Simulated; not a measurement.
Reactions of C3H5I (`C=CCI`).

Computed with an electronic-structure code on PBE0-D4/def2-TZVP structures; ΔE is electronic, products minus reactants. CCSD(T)/CBS is the MP2 limit (def2-TZVPP, def2-QZVPP) plus CCSD(T) − MP2 in def2-TZVPP, frozen cores. This one scheme is used for every species. Functionals use def2-TZVPP. def2 core potentials past Kr. For Br, Ge, I outer-core shells are correlated without core-valence functions, which leaves a few kJ/mol of doubt a bond. Scalar relativity is left out up to krypton. One conformer a species, not always the lowest.

```json
{"reaction": "`C=CCI` + `[SiH3][GeH3]` → `C=C[SiH2][GeH3]` + `CI`", "ωB97M-V (kJ/mol)": "-26", "MP2/CBS(def2) (kJ/mol)": "-23"}
{"reaction": "`C=CCI` + `FC(F)(F)S` → `C=CCSC(F)(F)F` + HI", "ωB97M-V (kJ/mol)": "-7", "MP2/CBS(def2) (kJ/mol)": "4"}
{"reaction": "`C=CCI` + `C1=CN1` → `C=CN1C=C1` + `CI`", "ωB97M-V (kJ/mol)": "10", "MP2/CBS(def2) (kJ/mol)": "13"}
{"reaction": "`C=CCI` + HBr → `BrCI` + `C=C`", "ωB97M-V (kJ/mol)": "46", "MP2/CBS(def2) (kJ/mol)": "46"}
{"reaction": "`C=CCI` + `CC(=O)O` → `C=CCOC(C)=O` + HI", "ωB97M-V (kJ/mol)": "33", "MP2/CBS(def2) (kJ/mol)": "53"}
{"reaction": "`C=CCI` + `O=CO` → `O=COCI` + `C=C`", "ωB97M-V (kJ/mol)": "62", "MP2/CBS(def2) (kJ/mol)": "71"}
```

(1) Give the CCSD(T)/CBS values in the same order. (Best estimate.)

Largest T1 diagnostic: 0.016, for `O=CO`.

Answers

(1) Computed: -24, 1, 14, 46, 42, 64 kJ/mol.

Wall-clock times of runs on species here (2 to 15 atoms): PBE0-D4/def2-TZVPP single point (16 runs), 0.35 to 4.7 s each on 2 to 4 threads, plus one NVIDIA H100 GPU for 2 of the runs; PBE0-D4/def2-TZVP vibrational analysis (12 runs), 3.5 s to 3.2 min each on 2 to 4 threads. They ran on various AMD EPYC and Arm Neoverse processors (where recorded). Some hosts and some GPUs were shared with other jobs. The program was a development build.
